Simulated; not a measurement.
Consider the ligand exchange at a B–N bond: `FBN[CH2][SnH3]` + `C=N` → `C=NBF` + `N[CH2][SnH3]`.

Calculated with an electronic-structure code (gas phase, PBE0-D4/def2-TZVP geometries, no zero-point term in ΔE). CBS: MP2 limit from def2 TZ/QZ plus the TZ coupled-cluster correction, frozen cores. This one scheme is used for every species. DFT in def2-TZVPP. B3LYP here is the variant with VWN-RPA as its local correlation; programs differ in this. def2 core potentials past Kr. For Sn outer-core shells are correlated without core-valence functions, which leaves a few kJ/mol of doubt a bond. Each species was taken in one conformer, which may not be the lowest.

```tsv
level	ΔE (kcal/mol)	difference from CCSD(T)/CBS
LDA (SPW92)	10.4	-3.4
PBE-D4	11.0	-2.8
B3LYP-D4	11.8	-2.0
r2SCANh-D4	12.0	-1.8
CAM-B3LYP-D4	12.2	-1.6
B2PLYP	12.4	-1.4
PBE-QIDH	12.9	-0.9
PBE0	11.4	-2.4
r2SCANh	11.8	-2.0
r2SCAN0	12.0	-1.8
RPA@PBE/def2-TZVPP	15.0	1.2
MP2/def2-SVP	13.9	0.1
CCSD(T)/def2-SVP	14.2	0.4
CCSD(T)/def2-TZVPP	14.2	0.4
SCS-MP2/def2-QZVPP	13.6	-0.2
HF/CBS(def2)	13.0	-0.8
CCSD(T)/CBS	13.8	0
```

Question: What do rigid-rotor, harmonic-oscillator terms from PBE0-D4/def2-TZVP frequencies (298.15 K, 1 bar) make of the CCSD(T)/CBS value? (An estimate is asked.)

Answer: the program gave: ΔZPE = -0.6 kcal/mol, ΔH = +13.3 kcal/mol, ΔS = 12 J/(mol·K), ΔG = +12.4 kcal/mol. Modes under 50 cm⁻¹ make the entropy rough.

Largest T1 diagnostic among the species: 0.014.

The D4 term adds +0.7 kcal/mol with B3LYP and +0.4 kcal/mol with PBE0; it sums over pairs of atoms, weighted by their polarisabilities, and B3LYP, whose exchange is more repulsive, gets the larger term. In def2-TZVPP, CCSD(T) changes the Hartree–Fock value by +1.1 kcal/mol (the triples alone add +0.1 kcal/mol) and MP2 changes it by +0.8 kcal/mol. From PBE to PBE0 (25 % exact exchange), in def2-TZVPP and without D4, ΔE moves by +0.9 kcal/mol.

CCSD(T)/CBS has its own doubt, a few kJ/mol and more with outer-core shells, so smaller differences from it don't rank the levels.

Wall-clock times of runs on species here (5 to 12 atoms): PBE-D4/def2-TZVPP single point (4 runs), 1.2 to 5.5 s each; CAM-B3LYP-D4/def2-TZVPP single point (4 runs), 1.2 to 4.3 s each; B3LYP-D4/def2-TZVPP single point (4 runs), 0.95 to 10 s each; MP2/def2-QZVPP single point (3 runs), 12 to 55 s each; PBE0-D4/def2-TZVP relaxation (4 runs), 8.5 to 98 s each; PBE0-D4/def2-TZVP vibrational analysis (4 runs), 11 s to 3.5 min each. They ran on 2 to 4 threads of various Arm Neoverse processors (where recorded). Some hosts were shared with other jobs. The program was a development build.
